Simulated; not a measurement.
Species: F. Configuration: [He] 2s1.75 2p5.25 (fractional occupations, a model configuration).

Calculated with a radial shooting solver on a logarithmic mesh with Libxc functionals: non-relativistic Kohn-Sham, PBE, spin-polarised, spherical densities, point nucleus; open shells are filled with parallel spins first.

Energy parts (eV):
total: -2707.380
kinetic: 2700.481
electron-nucleus: -6479.931
Hartree: 1349.653
exchange-correlation: -277.583

Orbitals (lengths in bohr, moments of r in powers of bohr):
[
 {"orbital": "1s up", "occ.": "1", "eigenvalue (eV)": "-663.0989", "<r^2>": "0.04210", "<r>": "0.1766"},
 {"orbital": "1s down", "occ.": "1", "eigenvalue (eV)": "-662.3387", "<r^2>": "0.04204", "<r>": "0.1765"},
 {"orbital": "2s up", "occ.": "1", "eigenvalue (eV)": "-30.7690", "<r^2>": "1.215", "<r>": "0.9990"},
 {"orbital": "2s down", "occ.": "0.75", "eigenvalue (eV)": "-28.9739", "<r^2>": "1.250", "<r>": "1.012"},
 {"orbital": "2p up", "occ.": "3", "eigenvalue (eV)": "-11.9990", "<r^2>": "1.575", "<r>": "1.087"},
 {"orbital": "2p down", "occ.": "2.25", "eigenvalue (eV)": "-10.3413", "<r^2>": "1.710", "<r>": "1.126"}
]

The highest occupied level is 2p down at -10.341 eV. The density falls to 0.001 e/bohr^3 at r = 3.14 bohr.

The calculation behind this needed 0.05 s (wall time) on one thread (processor not recorded).
